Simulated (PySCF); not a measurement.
C₂H₄BFO₂. Atoms are numbered in the order given.

```xyz
10

O      1.6502    -1.1590    -0.0457
C      0.3741    -0.7552     0.3435
C     -0.8265    -0.9731    -0.6104
O     -1.3009     0.3970    -0.4890
B     -0.2121     0.7248     0.2515
F      0.1031     1.9377     0.6539
H      2.0184    -0.5112    -0.6530
H      0.1633    -1.2143     1.3243
H     -0.5222    -1.1911    -1.6459
H     -1.6065    -1.6802    -0.2889
```
Charge 0, spin multiplicity 1.

Geometry: PBE0-D3(BJ)/def2-SVP. The structure was generated by enumeration; whether it is a known compound was not checked. One conformer was computed; it need not be the lowest.

Level of theory: PBE0-D3(BJ)/def2-SVP (PySCF).

Frequencies are harmonic and unscaled.

| mode | ν (cm⁻¹) | IR (km/mol) | Raman (Å⁴/amu) | depolarisation | moving atoms (share of kinetic energy) |
|---|---|---|---|---|---|
| 1 | 149 | 7.9 | 0.2 | 0.74 | O 40 %, H 29 %, F 15 %, C 14 % |
| 2 | 174 | 40.3 | 1.1 | 0.73 | H 43 %, O 29 %, F 14 %, C 10 % |
| 3 | 227 | 69.8 | 1.2 | 0.75 | H 49 %, O 30 %, F 13 % |
| 4 | 345 | 7.4 | 1.2 | 0.72 | C 23 %, O 21 %, F 19 %, B 19 %, H 18 % |
| 5 | 459 | 4.3 | 1.5 | 0.43 | C 30 %, O 27 %, H 23 %, F 12 % |
| 6 | 620 | 1.4 | 3.7 | 0.71 | F 30 %, O 28 %, C 27 %, B 9 % |
| 7 | 652 | 11.0 | 3.3 | 0.09 | B 45 %, O 24 %, F 16 %, H 12 % |
| 8 | 795 | 13.6 | 6.7 | 0.16 | C 29 %, O 26 %, H 21 %, B 16 % |
| 9 | 910 | 16.3 | 6.9 | 0.61 | H 42 %, C 39 %, O 11 % |
| 10 | 990 | 56.0 | 2.2 | 0.73 | C 48 %, O 30 %, H 19 % |
| 11 | 1041 | 22.2 | 3.9 | 0.27 | C 65 %, H 23 %, O 11 % |
| 12 | 1126 | 58.2 | 2.6 | 0.67 | H 77 %, C 15 % |
| 13 | 1172 | 5.5 | 7.7 | 0.75 | H 84 % |
| 14 | 1184 | 177.8 | 3.4 | 0.20 | H 27 %, O 27 %, B 26 %, C 16 % |
| 15 | 1210 | 16.1 | 2.4 | 0.59 | H 51 %, C 25 %, O 13 %, B 11 % |
| 16 | 1289 | 11.3 | 1.7 | 0.68 | H 57 %, C 34 % |
| 17 | 1347 | 54.3 | 3.5 | 0.74 | H 63 %, C 14 %, B 13 %, O 9 % |
| 18 | 1434 | 24.8 | 3.9 | 0.74 | H 50 %, C 25 %, B 15 %, O 10 % |
| 19 | 1477 | 64.2 | 11.7 | 0.60 | H 79 %, B 11 % |
| 20 | 1555 | 357.5 | 3.0 | 0.27 | B 60 %, H 16 %, F 10 % |
| 21 | 3080 | 30.9 | 107.3 | 0.11 | H 95 % |
| 22 | 3089 | 8.3 | 117.1 | 0.21 | H 92 % |
| 23 | 3159 | 19.7 | 79.7 | 0.72 | H 90 %, C 10 % |
| 24 | 3899 | 48.8 | 61.5 | 0.26 | H 94 % |
